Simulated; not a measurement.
Name a neutral molecule of C, Cl, O, Si and H with HOMO–LUMO gap (ωB97M-V/def2-TZVPP) between 10.75 and 11.05 eV and HOMO energy (B3LYP/def2-TZVPP) between -7.75 and -7.45 eV (PBE0-D4/def2-TZVP geometry).

`Cl[SiH]1CO[SiH2]1` (10.83 eV, -7.55 eV); `O[SiH2][SiH2]CCl` (10.84 eV, -7.57 eV); `C[SiH](Cl)[SiH2]O` (10.79 eV, -7.51 eV). Other molecules can fit too; these were computed, each in one conformer that needn't be the lowest.

B3LYP here is the variant with VWN-RPA as its local correlation; programs differ in this.

Wall time of a run on species here: PBE0-D4/def2-TZVP vibrational analysis, 2.4 min. It ran on 4 threads (processor not recorded). Development build of the program.
